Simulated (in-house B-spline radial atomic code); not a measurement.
Successive ionisation energies of dubnium; each step leads to the configuration of the next row (after the last: [Ne] 3s2 3p5). Dirac energy differences include first-order Breit, QED and recoil terms. NIST's values go from ground level to ground level; the uncertainty of those that are theory runs from under 0.1 % in few-electron ions to several per cent in heavy many-electron ones. Computed with a B-spline radial code for spherical atoms: Dirac-Hartree-Fock, average of the configuration, finite nuclei.

| ion | configuration | ionisation energy (eV) | tabulated value (eV) | tabulated kind | computed minus tabulated (eV) | highest orbital | largest mean radius (bohr) |
| --- | --- | --- | --- | --- | --- | --- | --- |
| Db69+ | [Ar] 3d10 4s2 4p6 | 5477.6 | 5260 | tabulated theory | 218 | 4p3/2 | 0.26031 |
| Db70+ | [Ar] 3d10 4s2 4p5 | 5569.7 | 5350 | tabulated theory | 220 | 4p3/2 | 0.2592 |
| Db71+ | [Ar] 3d10 4s2 4p4 | 5662.4 | 5450 | tabulated theory | 212 | 4p3/2 | 0.25825 |
| Db72+ | [Ar] 3d10 4s2 4p3 | 5755.6 | 5530 | tabulated theory | 226 | 4p3/2 | 0.2573 |
| Db73+ | [Ar] 3d10 4s2 4p2 | ? | ? | tabulated theory | ? | ? | ? |
| Db74+ | [Ar] 3d10 4s2 4p1 | 5943.4 | 6380 | tabulated theory | -437 | 4p3/2 | 0.25543 |
| Db75+ | [Ar] 3d10 4s2 | 6654.5 | 6650 | tabulated theory | 4 | 4s1/2 | 0.23273 |
| Db76+ | [Ar] 3d10 4s1 | 6758.6 | 6760 | tabulated theory | -1 | 4s1/2 | 0.23193 |
| Db77+ | [Ar] 3d10 | 10562.4 | 10420 | tabulated theory | 142 | 3d5/2 | 0.12857 |
| Db78+ | [Ar] 3d9 | 10767.3 | 10610 | tabulated theory | 157 | 3d5/2 | 0.12805 |
| Db79+ | [Ar] 3d8 | 10973.8 | 10820 | tabulated theory | 154 | 3d5/2 | 0.12753 |
| Db80+ | [Ar] 3d7 | ? | ? | tabulated theory | ? | ? | ? |
| Db81+ | [Ar] 3d6 | 11391.8 | 11240 | tabulated theory | 152 | 3d5/2 | 0.12651 |
| Db82+ | [Ar] 3d5 | 11603.3 | 11440 | tabulated theory | 163 | 3d5/2 | 0.12601 |
| Db83+ | [Ar] 3d4 | 11816.4 | 12040 | tabulated theory | -224 | 3d5/2 | 0.12551 |
| Db84+ | [Ar] 3d3 | 12031.1 | 12250 | tabulated theory | -219 | 3d5/2 | 0.12501 |
| Db85+ | [Ar] 3d2 | 12247.5 | 12480 | tabulated theory | -233 | 3d5/2 | 0.12451 |
| Db86+ | [Ar] 3d1 | ? | ? | tabulated theory | ? | ? | ? |
| Db87+ | [Ne] 3s2 3p6 | 13986.7 | 13300 | tabulated theory | 687 | 3p3/2 | 0.12352 |

Question: Fill in the row of Db73+.

Answer: ionisation energy (eV): 5849.2; tabulated value (eV): 6280; computed minus tabulated (eV): -431; highest orbital: 4p3/2; largest mean radius (bohr): 0.25636.

Question: Fill in the row of Db80+.

Answer: ionisation energy (eV): 11182.0; tabulated value (eV): 11040; computed minus tabulated (eV): 142; highest orbital: 3d5/2; largest mean radius (bohr): 0.12702.

Question: Fill in the row of Db86+.

Answer: ionisation energy (eV): 12465.5; tabulated value (eV): 12700; computed minus tabulated (eV): -235; highest orbital: 3d5/2; largest mean radius (bohr): 0.12402.

Question: Where is the largest jump?

Answer: From Db76+ to Db77+, by a factor of 1.56 (6758.6 to 10562 eV); the highest orbital goes from 4s1/2 to 3d5/2.

Where a p, d or f electron is removed, the computed value is a mean over both j, so it misses the tabulated one by a part of the spin-orbit splitting; averaging over terms and missing correlation add to the gap, relatively most at low charge.

Timing: 20 timed runs behind this took 0.32 to 0.96 s of wall time each (median 0.53 s), on one thread (processor not recorded).
